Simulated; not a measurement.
All-electron atom: Ds in [Rn] 5f14 6d9 7s1 (a chosen configuration; the ground configuration is not known). Calculated with a radial shooting solver on a logarithmic mesh with Libxc functionals: scalar-relativistic Kohn-Sham, PBE, spin-unpolarised, spherical densities, finite nucleus; Fermi nuclear charge, rms radius 6.05 fm (estimated from 0.836 A^(1/3) + 0.57 fm); hard spherical wall at 10 bohr.

Radial electron density D(r) = 4 pi r^2 rho(r):

| r (bohr) | D(r) (e/bohr) |
|---|---|
| 0.001901 | 108.0 |
| 0.002618 | 134.8 |
| 0.003605 | 158.1 |
| 0.004925 | 171.0 |
| 0.006782 | 168.8 |
| 0.00934 | 154.2 |
| 0.01276 | 144.5 |
| 0.01757 | 162.7 |
| 0.0242 | 207.4 |
| 0.03306 | 229.0 |
| 0.04553 | 198.0 |
| 0.0627 | 185.0 |
| 0.08566 | 224.3 |
| 0.118 | 197.6 |
| 0.1624 | 153.7 |
| 0.2219 | 176.4 |
| 0.3056 | 113.7 |
| 0.4175 | 69.62 |
| 0.575 | 68.59 |
| 0.7918 | 40.56 |
| 1.082 | 22.51 |
| 1.49 | 12.07 |
| 2.052 | 5.480 |
| 2.803 | 2.103 |
| 3.86 | 0.5341 |
| 5.315 | 0.07588 |
| 7.261 | 0.004999 |

D(r) has 5 maxima, at r = 0.00555, 0.0320, 0.0928, 0.218, 0.506 bohr, and minima at 0.0127, 0.0570, 0.159, 0.421 bohr, inside which lie 1.78, 10.55, 30.24, 62.87 electrons.

Run time: the calculation behind this took 0.19 s of wall time on one thread (processor not recorded).
